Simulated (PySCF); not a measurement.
Input for PySCF:
```python
from pyscf import gto, scf, dft

mol = gto.Mole()
mol.atom = '''
    C     1.21930413   -0.01255927   -0.15192021
    C    -0.05035630    0.42088717    0.13622292
    H     1.39641854   -1.02027681   -0.48494024
    H     2.07179450    0.63423331   -0.05547914
    H    -0.17289208    1.44506354    0.46770440
    C    -1.17491144   -0.35848292    0.03182994
    H    -2.15056839    0.02417330    0.26857681
    H    -1.10897088   -1.38226320   -0.29265777
'''
mol.basis = '6-31g*'
mol.spin = 1
mol.verbose = 4
mol.build()

mf = dft.UKS(mol)
mf.xc = 'wb97m_v'
mf.kernel()
```

What is the computed dipole moment (PySCF with WB97M-V/6-31G*)?

0.07 D

Estimate the number of basis functions that WB97M-V/6-31G* returns for this input.

52

What HOMO energy does WB97M-V/6-31G* give?

-7.47 eV

Estimate the nuclear repulsion energy that WB97M-V/6-31G* returns for this input.

65.4960 Eh

These values belong to the state on which the SCF converged, which isn't shown to be the lowest.
